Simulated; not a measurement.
Reactions of C₂H₈B₂, SMILES `BCBC`.

Isolated molecules relaxed with PBE0-D4/def2-TZVP; ΔE leaves out vibrations. CCSD(T)/CBS adds triple-zeta CCSD(T) − MP2 to the extrapolated MP2 energy (def2 sets, frozen cores). This one scheme is used for every species, atoms too. No spin–orbit coupling; open shells (•) take unrestricted orbitals. Spin–orbit coupling would lower the free atoms: a little for B, C. One conformer a species, not always the lowest. Close contacts that the SMILES don't draw, and that count in the energies: S···B 2.15 Å in `CBCS`.

(1) Order these by ΔE at CCSD(T)/CBS, lowest first. (Estimate.)
A. `BCBC` + `OC(F)F` → `BCOC(F)F` + `BC`
B. `BCBC` + H₂S → `CBCS` + BH₃
C. `BCBC` + `O=C(O)O` → `CBOC(=O)O` + `BC`
D. `BCBC` + `C=C=C(F)Cl` → `C=C=C(F)BC` + `BCCl`
E. `BCBC` + `CC(N)F` → `BCC(N)F` + `CBC`
F. `BCBC` + `CNB(C)Cl` → `BCB(C)C` + `CNBCl`
G. `BCBC` → 2 B• + 2 C• + 8 H•
H. `BCBC` + HCl → `CBCl` + `BC`

Largest T1 diagnostic: 0.014, for `CBOC(=O)O`.

Answers

(1) C (-23.1 kcal/mol), H (-19.4 kcal/mol), D (-5.4 kcal/mol), F (-1.0 kcal/mol), E (+4.3 kcal/mol), B (+14.5 kcal/mol), A (+30.0 kcal/mol), G (+1066.1 kcal/mol).

Wall-clock times of runs on species here (2 to 15 atoms): PBE0-D4/def2-TZVP relaxation (20 runs), 0.6 s to 1.7 min each; PBE0-D4/def2-TZVP vibrational analysis (16 runs), 1.5 s to 3.7 min each. They ran on 2 to 4 threads of various AMD EPYC and Arm Neoverse processors (where recorded). Some hosts were shared, so the times are rough. The program was a development build.
